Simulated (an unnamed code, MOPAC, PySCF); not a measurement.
adamantane-like cage (HGe)3(ethylGe)O6, neutral singlet in the gas phase. 

Cartesian coordinates (Å):
```xyz
20

Ge     0.5800     0.1601     0.1899
Ge     0.3988    -2.1890    -1.7273
Ge    -1.6115     0.0658    -1.9168
Ge    -1.6963    -1.8422     0.4294
O      1.4174    -1.0780    -0.7862
O     -0.4696     1.0352    -0.9637
O     -0.5494    -0.7517     1.2341
O     -2.5908    -0.8344    -0.7338
O     -0.7053    -2.9465    -0.5547
O     -0.6257    -1.1577    -2.7541
H      1.1999    -3.2029    -2.5239
H     -2.4547     0.8944    -2.8691
H     -2.6084    -2.5756     1.3963
C      1.7331     1.3339     1.1761
C      0.9577     2.4445     1.8760
H      2.4671     1.7331     0.4585
H      2.2889     0.7065     1.8904
H      1.6381     3.1103     2.4283
H      0.3982     3.0584     1.1546
H      0.2328     2.0358     2.5959
```
Charge 0, spin multiplicity 1.

All levels are single points at this geometry (PBE0-D3(BJ)/def2-SVP); Pople sets use spherical d functions. Orbital energies aren't observables, and empty levels follow the basis.

PM7 in MOPAC gives HOMO (eV) = -9.12.

**Question.** Estimate the HOMO (eV) from each of these levels: B3LYP-D3(BJ)/def2-SVP in the unnamed code; PBE-D3(BJ)/def2-SVP in the unnamed code; B3LYP/6-31G* in PySCF; PBE/6-31G* in PySCF; HF/6-31G* in PySCF.

**Answer.** 
```tsv
level	HOMO (eV)
B3LYP-D3(BJ)/def2-SVP in the unnamed code	-8.31
PBE-D3(BJ)/def2-SVP in the unnamed code	-6.87
B3LYP/6-31G* in PySCF	-8.19
PBE/6-31G* in PySCF	-6.77
HF/6-31G* in PySCF	-11.99
```
